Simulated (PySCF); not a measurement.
Method: PBE-D3(BJ)/def2-TZVP // PBE-D3(BJ)/def2-SVP (PySCF 2.14.0). Isolated molecules, 0 K electronic values unless said otherwise. One relaxed conformer stands for a flexible species; it need not be the lowest. 

Reference species: [B(F)3(H2O)] (neutral, multiplicity 1).

```yaml
HOMO–LUMO gap: 7.54 eV
HOMO: -8.79 eV
```

Changed species: [B(F)3(O(CH3)2)] (adduct with O(CH3)2; the reference has adduct with H2O).

**Question.** What does the change do to the HOMO–LUMO gap and HOMO?

**Answer.** the HOMO–LUMO gap rises by 0.12 eV, to 7.66 eV; the HOMO rises by 0.96 eV, to -7.83 eV.
